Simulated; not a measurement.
Initial-state core-level shifts of the bohrium ion Bh+ when its valence configuration changes from [Rn] 5f14 6d4 7s2. Calculated with a radial shooting solver on a logarithmic mesh with Libxc functionals: Dirac Kohn-Sham, LDA (Slater exchange, Perdew-Wang correlation), spin-unpolarised, spherical densities, finite nucleus; open shells fill j = l - 1/2 first; Fermi nuclear charge, rms radius 5.97 fm (estimated from 0.836 A^(1/3) + 0.57 fm). Shifts are changes of the shell-averaged eigenvalues in eV (positive: less bound); the change of the density at the nucleus, which sets a Mossbauer isomer shift, is in e/bohr^3, on a base of 2.234e+07.

valence                    4s       4d       5d       6s  density at nucleus
5f14 6d5 7s1           +1.476   +1.478   +1.489   +1.493               -1004
5f13 6d4 7s2 7p1      -11.088  -11.028   -9.972   -7.314                +937
5f14 6d4 7s1 7p1       -1.139   -1.138   -1.133   -1.121                -800
5f12 6d4 7s2 7p2      -22.638  -22.506  -20.223  -14.710               +1965
5f13.5 6d4.5 7s2       -4.085   -4.057   -3.551   -2.259                +314
5f14 6d4 7s1.5 7p0.5   -0.574   -0.574   -0.572   -0.566                -395
5f13 6d5 7s2           -8.218   -8.157   -7.110   -4.489                +631
5f14 6d2 7s2 7p2       -6.549   -6.551   -6.541   -6.418                +703
5f12 6d6 7s2          -16.624  -16.492  -14.254   -8.871               +1278

Cost: 10 timed runs behind this took 0.26 to 0.28 s of wall time each (median 0.27 s), on one thread (processor not recorded).
